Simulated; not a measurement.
Consider the substitution at a C–N bond: `C=CN[SiH2]C` + `S[Si](Cl)(Cl)Cl` → `C=CS[Si](Cl)(Cl)Cl` + `C[SiH2]N`.

Computed with an electronic-structure code on PBE0-D4/def2-TZVP structures; ΔE is electronic, products minus reactants. CCSD(T)/CBS adds triple-zeta CCSD(T) − MP2 to the extrapolated MP2 energy (def2 sets, frozen cores). One conformer a species, not always the lowest.

| species | MP2/CBS(def2) energy (Eh) |
| --- | --- |
| `C=CN[SiH2]C` | -463.27681 |
| `S[Si](Cl)(Cl)Cl` | -2066.87462 |
| `C=CS[Si](Cl)(Cl)Cl` | -2144.12905 |
| `C[SiH2]N` | -386.02209 |

**Question.** Work out ΔE.

**Answer.** ΔE = (-2144.12905) + (-386.02209) − (-463.27681) − (-2066.87462) = 0.00029 Eh = +0.2 kcal/mol. CCSD(T)/CBS gives +1.2 kcal/mol.

Largest T1 diagnostic among the species: 0.011.

The D4 term adds −2.1 kcal/mol with B3LYP and −1.2 kcal/mol with PBE0; it sums over pairs of atoms, weighted by their polarisabilities, and B3LYP, whose exchange is more repulsive, gets the larger term. In def2-TZVPP, CCSD(T) changes the Hartree–Fock value by −3.8 kcal/mol (the triples alone add −0.8 kcal/mol) and MP2 changes it by −4.9 kcal/mol.

B3LYP here is the variant with VWN-RPA as its local correlation; programs differ in this.

Wall-clock times of runs on species here (6 to 14 atoms): PBE0-D4/def2-TZVPP single point (4 runs), 2.5 to 6 s each on 2 to 4 threads, plus one NVIDIA H100 GPU for 2 of the runs; PBE0-D4/def2-TZVP vibrational analysis (2 runs), 96 to 98 s each on 2 to 4 threads. They ran on AMD EPYC 7R13 or Arm Neoverse V1 (where recorded). Some hosts and some GPUs were shared, and the program was a development build.
